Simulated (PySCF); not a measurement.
These compounds are isomers of formula C5H4N2O.

A. `CC#Cc1ncno1`
B. `C#Cc1nnc(C)o1`
C. `C[C@H]1OC1(C#N)C#N`

Spectrum 1. 1H NMR (500 MHz, computed): δ 8.49 (s, 1H), 2.44 (s, 3H). 13C{1H} NMR (computed): δ 169.0 (C), 163.2 (CH), 108.3 (C), 73.2 (C), 5.6 (CH3).

Spectrum 2. 1H NMR (500 MHz, computed): δ 3.39 (m, 1H), 1.70 (d, 3H). 13C{1H} NMR (computed): δ 118.9 (C), 118.4 (C), 65.6 (CH), 33.0 (C), 18.4 (CH3).

Spectrum 3. 1H NMR (500 MHz, computed): δ 3.14 (s, 1H), 2.70 (s, 3H). 13C{1H} NMR (computed): δ 169.7 (C), 157.7 (C), 95.4 (CH), 74.6 (C), 13.8 (CH3).

- geometry: GFN2-xTB
- NMR shieldings at PBE0/pcSseg-1/GIAO
- run in PySCF
- one conformer, isolated molecule, relativity neglected, equivalent nuclei averaged

Shifts are taken against calculated references (same method and geometry level): TMS for 1H, 13C. Where no couplings were computed, multiplicities follow the n + 1 count of equivalent neighbours, and m marks all less simple cases (inequivalent or close neighbours, rings, F or P nearby). Shifts are as computed. Against solution values, carbons near 30 ppm lie about +3 ppm off and those near 130 ppm about +5 ppm. Of 1211 compounds with measured shifts, 218 miss one by over three times the rms of a fit or turn the order of signals round; such compounds aren't used in these exercises.

Match each spectrum to its structure.

Answers

1–A, 2–C, 3–B.

- Spectrum 1 (A): 5 13C signals; δC 73.2 is an alkyne carbon; δC 5.6 is a propargylic methyl carbon.
- Spectrum 2 (C): 5 13C signals; δC 118.9 is a nitrile carbon; δC 118.4 is a nitrile carbon.
- Spectrum 3 (B): 5 13C signals; δC 95.4 is a terminal alkyne carbon; δC 74.6 is an alkyne carbon.

Timing: 3 timed runs behind this (PBE0/pcSseg-1 NMR shielding; inputs of 12 atoms) took 14 to 25 s of wall time each, on one thread (processor not recorded).
